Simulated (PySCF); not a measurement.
Zr(C5H4F)Cl3, C5H4Cl3FZr (singlet state).
Z-matrix (Å and degrees, PBE0-D3(BJ)/def2-SVP geometry), rows numbered from 1:
```
Zr
C   1  2.5373
F   2  1.3187  1  119.09
C   2  1.4103  1   72.64  3   120.99
C   4  1.4204  1   71.82  2  -113.46
C   5  1.4149  1   73.61  4  -114.85
C   2  1.4114  1   72.79  4   118.22
H   4  1.0880  1  119.05  2   123.24
H   5  1.0897  1  116.72  4   122.82
H   6  1.0891  1  116.85  5   122.14
H   7  1.0882  1  119.14  2  -122.82
Cl  1  2.3529  2   99.42  4    62.25
Cl  1  2.3494  2  142.02  4   -69.39
Cl  1  2.3499  2   94.14  4   169.20
```

The calculation used PBE0-D3(BJ)/def2-SVP geometry optimisation, gas phase, def2 core potentials past Kr (PySCF).

Take the most abundant isotopes and a rigid rotor. The values belong to one conformer.

What are A, B and C (MHz)?

Ia = 641.20, Ib = 839.38, Ic = 872.36 u·Å²; 505379 MHz·u·Å²/I gives A = 788.2, B = 602.1, C = 579.3 MHz.

What kind of rotor is it?

An asymmetric top; Ray's κ = -0.782.

What does the inertial defect say?

Not planar: Δ = Ic − Ia − Ib = -608.23 u·Å². For a rigid frame Δ = −2 Σ m c², so Σ m c² = 304.11 u·Å² lies off the ab plane: 13.27 from hydrogen and 290.85 from heavier atoms. The atom farthest from that plane is 2.21 Å away.

Predict some low-J microwave lines.

The dipole components are |μa| = 2.51 D, |μb| = 3.35 D, |μc| = 0.14 D. The squared components, which scale the intensities, stand as 0.56 : 1.00 : 0.00 (a : b : c). Some lines, for components of 0.1 D or more:

```
type  branch         J(Ka,Kc)   MHz  lower level (cm⁻¹)
   c       Q  2(2,1) ← 2(1,1)   558               0.126
   b       Q  2(2,0) ← 2(1,1)   560               0.126
   b       Q  2(2,1) ← 2(1,2)   627               0.124
   a       R  1(0,1) ← 0(0,0)  1181               0.000
   b       R  1(1,1) ← 0(0,0)  1368               0.000
   c       R  1(1,0) ← 0(0,0)  1390               0.000
   b       R  2(0,2) ← 1(1,1)  2175               0.046
   a       R  2(1,2) ← 1(1,1)  2340               0.046
   a       R  2(0,2) ← 1(0,1)  2361               0.039
   a       R  2(1,1) ← 1(1,0)  2386               0.046
   b       R  2(1,2) ← 1(0,1)  2526               0.039
   c       R  2(1,1) ← 1(0,1)  2594               0.039
   b       R  2(2,1) ← 1(1,0)  2944               0.046
   c       R  2(2,0) ← 1(1,0)  2946               0.046
   c       R  2(2,1) ← 1(1,1)  2967               0.046
   b       R  2(2,0) ← 1(1,1)  2969               0.046
```

No frequency check. Zero-point vibration and centrifugal distortion are left out. Quadrupole hyperfine structure (35Cl) is left out.

Run time: the PBE0-D3(BJ)/def2-SVP geometry optimisation behind this (14 atoms in its input) took 14 min of wall time on one thread of Intel Xeon at 2.5 GHz, with a peak memory of 0.92 GiB. The host was shared, so the time is rough.
